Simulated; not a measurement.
Results of a calculation; reference values are marked as such.
Neutral uranium, 92 electrons, occupied as [Rn] 5f3 6d1 7s2 (the NIST ground configuration).

Level of theory: non-relativistic Kohn-Sham, SOGGA, spin-polarised, spherical densities, point nucleus; open shells are filled with parallel spins first (spin-orbit coupling, left out, can overturn this in heavy ions); relativity is left out, which matters for an element this heavy (a radial shooting solver on a logarithmic mesh with Libxc functionals).

Energy parts (hartree):
total: -25662.5590
kinetic: 25657.3800
electron-nucleus: -60882.4487
Hartree: 9991.7188
exchange-correlation: -429.2091

Orbitals (lengths in bohr, moments of r in powers of bohr; <r^-3> diverges for s and p1/2):
| orbital | occ. | eigenvalue (hartree) | <r^-3> | <r> |
|---|---|---|---|---|
| 1s down | 1 | -3690.575 | - | 0.01644 |
| 1s up | 1 | -3690.575 | - | 0.01644 |
| 2s up | 1 | -639.9200 | - | 0.06881 |
| 2s down | 1 | -639.9184 | - | 0.06881 |
| 2p up | 3 | -619.1416 | 28130 | 0.05802 |
| 2p down | 3 | -619.1406 | 28130 | 0.05802 |
| 3s up | 1 | -161.1446 | - | 0.1713 |
| 3s down | 1 | -161.1302 | - | 0.1713 |
| 3p up | 3 | -150.9759 | 6363 | 0.1625 |
| 3p down | 3 | -150.9626 | 6364 | 0.1625 |
| 3d up | 5 | -131.9611 | 1158 | 0.1408 |
| 3d down | 5 | -131.9511 | 1158 | 0.1408 |
| 4s up | 1 | -40.54915 | - | 0.3658 |
| 4s down | 1 | -40.54258 | - | 0.3658 |
| 4p up | 3 | -35.86107 | 1639 | 0.3653 |
| 4p down | 3 | -35.85409 | 1639 | 0.3653 |
| 4d up | 5 | -27.11856 | 273.5 | 0.3616 |
| 4d down | 5 | -27.11033 | 273.5 | 0.3615 |
| 4f up | 7 | -15.01350 | 70.10 | 0.3488 |
| 4f down | 7 | -15.00128 | 70.11 | 0.3487 |
| 5s up | 1 | -8.84714 | - | 0.7571 |
| 5s down | 1 | -8.79230 | - | 0.7559 |
| 5p up | 3 | -7.03982 | 387.9 | 0.7899 |
| 5p down | 3 | -6.98141 | 390.0 | 0.7885 |
| 5d up | 5 | -3.88818 | 53.53 | 0.8804 |
| 5d down | 5 | -3.82237 | 53.91 | 0.8786 |
| 6s up | 1 | -1.34496 | - | 1.684 |
| 6s down | 1 | -1.28367 | - | 1.694 |
| 6p up | 3 | -0.83984 | 62.81 | 1.893 |
| 6p down | 3 | -0.78524 | 61.04 | 1.910 |
| 5f up | 3 | -0.38851 | 6.728 | 1.301 |
| 5f down | 0 | -0.31798 | 6.685 | 1.316 |
| 6d up | 1 | -0.15064 | 4.268 | 2.905 |
| 7s up | 1 | -0.13034 | - | 4.605 |
| 6d down | 0 | -0.11651 | 3.787 | 3.075 |
| 7s down | 1 | -0.11628 | - | 4.805 |

The highest occupied level is 7s down at -3.164 eV. The configuration is held as typed, so some empty levels lie below it. For comparison, the ionisation energy in NIST's Atomic Spectra Database is 6.194 eV (measured). In exact Kohn-Sham theory the highest level is minus the ionisation energy, but local and semilocal functionals leave it too shallow, through self-interaction and a potential that decays too fast; potentials with the right tail come closer. The electron density at the nucleus is 5.618e+05 e/bohr^3.

The calculation behind this took 0.29 s on one thread (processor not recorded).
